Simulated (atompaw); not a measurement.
# A failed generation for Fm (Z = 100)

Input:

```
Fm 100
GGA-PBE scalarrelativistic loggrid 2001 logderivrange -6 5 276
7 7 6 5 0 0
7 1 0
6 2 0
5 3 12
0 0 0
c
c
c
c
c
v
v
c
c
c
c
v
v
c
c
c
v
c
v
3
3.00 2.55 1.48 2.60
n
n
y
4
n
y
0.05
n
bloechl besselshape
4 0 troulliermartins
PWSCFOUT
UPFDX 0.0125d0 UPFXMIN -7.d0 UPFZMESH 100.d0
END
```

```bash
atompaw < Fm.input > Fm.log
```

End of the output:

```
   Valence                  :    -1379.91959989933503

 PAW parameters:
       lmax =            3
         rc =    3.0137335682294881
        irc =         1531
   rc_shape =    2.5669605862860063
    rc_vloc =    1.4896743302163260
    rc_core =    2.6030279659410289

iter nodes cp cpmin cpmax 999 0 -3.3359914E+01 -1.0000000E+02 -3.3038301E+01
iter nodes del 999 0 1107.4951340987864
bsolv iter cp 1000 -33.239959688191448
iter nodes cp cpmin cpmax 1000 0 -3.3239960E+01 -1.0000000E+02 -3.3038301E+01
iter nodes del 1000 0 898.19317692574043
terminating projector 1000
```

Q: Why did it fail, and what change makes it run?

A: The run stopped because the iteration for the Blöchl projector did not settle. A run that differs only in the following succeeds: local potential troulliermartins scheme with l = 4 at 0 Ry, radius 2.30 bohr. Other answers can fit too; this one was computed.

Of two timed runs behind this (1 unconverged or failed), the shorter lasted 33 s of wall time and the longer 34 s, on one thread (processor not recorded).
